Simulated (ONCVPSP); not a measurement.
californium: ONCV pseudisation with PBE, scalar-relativistic reference atom.

```
Element                 : Cf (Z = 98)
Generator               : ONCVPSP 4.0.1
Type                    : optimised norm-conserving Vanderbilt (ONCV)
Functional              : PBE
Relativity              : scalar-relativistic
Frozen core             : [Xe] 4f14 5d10
Valence charge          : 20
Reference configuration : 5f10 6s2 6p6 7s2
Partial waves           : 6s+7s: rc 2.40 bohr, ncon 4, nbas 7, qcut 4.9 1/bohr, 2 projectors; 6p: rc 2.40 bohr, ncon 3, nbas 7, qcut 5.2 1/bohr, 1 projector; d scattering state at 0.33 Ha: rc 2.55 bohr, ncon 5, nbas 9, qcut 3.7 1/bohr, 2 projectors, debl 0.8 Ha; 5f: rc 1.15 bohr, ncon 4, nbas 9, qcut 10.8 1/bohr, local
Local potential         : the f channel
Core correction         : Teter function, fcfact 4.25, rcfact 1.42
```

In the d channel the program set the typed energies aside and used 0.050, 0.850 Ha.

All-electron outer shells of the reference configuration (PBE, scalar-relativistic, ld1.x):

```csv
shell,level (eV),outermost node (bohr),outermost maximum (bohr)
6s,-56.30,0.69,1.18
6p,-24.14,0.79,1.44
5f,-4.06,0.38,0.87
7s,-3.97,1.56,3.29
```

Question: Estimate the cutoffs (Ha) at which the residual kinetic energy of the hardest occupied pseudo-wave falls to 1 and 0.1 mHa per electron.

Answer: 79 Ha and 246 Ha.

Question: Does the potential have ghost states?

Answer: Ghosts flagged at negative energy: s at -302.6 eV, p at -120.1 eV; GHOST(+) flagged for d at 50.6 eV. A true bound ghost makes a file unfit for plane-wave use.

Question: Which valence shell sets the plane-wave cutoff?

Answer: 5f: 79 Ha for 1 mHa per electron, against 8 Ha for 7s.

Question: Tests: 5f10 6s2 6p6 7s1; 5f10 6s2 6p6 7s0; 5f9 6s2 6p6 7s0; 5f10 6s2 6p6 7s1.5. Which has the largest error in its energy relative to the reference configuration, and how large is it?

Answer: 5f9 6s2 6p6 7s0, with +44 meV (all-electron minus pseudo) on +44.42 eV.

Cost: the ONCVPSP run behind this took 6.9 s of wall time on one thread (processor not recorded).
